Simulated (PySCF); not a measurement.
## Where the electron goes

OsCp(CO)2(GeH3), C7H8GeO2Os (singlet state).
Geometry (PBE0-D3(BJ)/def2-SVP, Å), atoms numbered from 1 in this order:
```
atom  x, y, z in Å
Os1    0.1806    0.3674   -0.3927
C2    -0.9894    0.4949    1.5681
C3     0.0365    1.4974    1.5879
C4     1.2955    0.8413    1.5460
C5     1.0583   -0.5732    1.5006
C6    -0.3508   -0.7780    1.5214
H7    -2.0626    0.6701    1.6101
H8    -0.1239    2.5729    1.6404
H9     2.2703    1.3256    1.5622
H10    1.8172   -1.3531    1.4816
H11   -0.8551   -1.7434    1.5071
C12    1.5837    0.2540   -1.6311
O13    2.4760    0.1815   -2.3542
C14   -0.7600    1.5017   -1.5507
O15   -1.3557    2.2189   -2.2253
Ge16  -0.8796   -1.5269   -1.6256
H17   -2.3604   -1.7039   -1.2009
H18   -0.1713   -2.8664   -1.2954
H19   -0.8719   -1.3877   -3.1651
```

The calculation used PySCF 2.14.0, density-fitted response routines, TDDFT CAM-B3LYP/def2-SVPD, vertical, gas phase, core orbitals frozen in the response, def2 core potentials past Kr. Spin–orbit coupling is left out.

Frontier orbitals with the atoms that hold most of them (Löwdin shares over 4%, at most four atoms; ? is withheld):

```
orbital  ε (eV)                               atoms
 LUMO+2    0.92    C14 15%, C12 14%, C3 12%, C4 11%
 LUMO+1    0.42   Os1 30%, Ge16 19%, C6 11%, H17 6%
   LUMO    0.21  Os1 20%, C12 17%, C14 17%, O13 12%
   HOMO   -8.01                                   ?
 HOMO-1   -8.49                                   ?
 HOMO-2   -9.17   Os1 50%, Ge16 14%, H17 5%, H18 5%
 HOMO-3   -9.35   Os1 53%, Ge16 13%, O13 5%, O15 5%
```

Q: Give the leading atoms of the HOMO.

A: Os1 (bonded to 7 C and Ge) 31%; Ge16 (bonded to Os and 3 H) 9%; C12 (bonded to O and Os) 8%; C14 (bonded to O and Os) 8%. By element: osmium 31%, carbon 16% or more, germanium 9%.

Q: Give the leading atoms of the HOMO-1.

A: Os1 (bonded to 7 C and Ge) 51%; Ge16 (bonded to Os and 3 H) 7%; C2 (bonded to 2 C, Os and H) 6%; C5 (bonded to 2 C, Os and H) 6%. By element: osmium 51%, carbon 13% or more, germanium 7%.

Q: The HOMO–LUMO gap is 8.22 eV. Where does the response calculation put the lowest singlet, and from which orbitals?

A: S1 is at 4.52 eV (f = 0.0000), 3.70 eV below the gap, made of HOMO→LUMO (86%). Without the coupling terms of the response equations the lowest excitation would equal the gap.

Q: Give energy, strength and leading configuration of S1 and S4, and follow the Löwdin shares of the leading atoms from the occupied to the empty orbital.

A: 
- S1 (4.52 eV, f 0.0000), HOMO→LUMO (86%): Os1 31% → 20%, Ge16 9% → at most 12%, C12 8% → 17%; the Löwdin share of osmium is 31% in HOMO and 20% in LUMO
- S4 (5.11 eV, f 0.0055), HOMO-1→LUMO+1 (76%): Os1 51% → 30%, Ge16 7% → 19%; the Löwdin share of osmium is 51% in HOMO-1 and 30% in LUMO+1

Löwdin shares depend on the basis, the more so with diffuse functions.

Cost: the TDDFT CAM-B3LYP/def2-SVPD run behind this (19 atoms in its input) took 4.5 min of wall time on one thread of Arm Neoverse V1, with a peak memory of 2 GiB. The host was shared with other jobs.
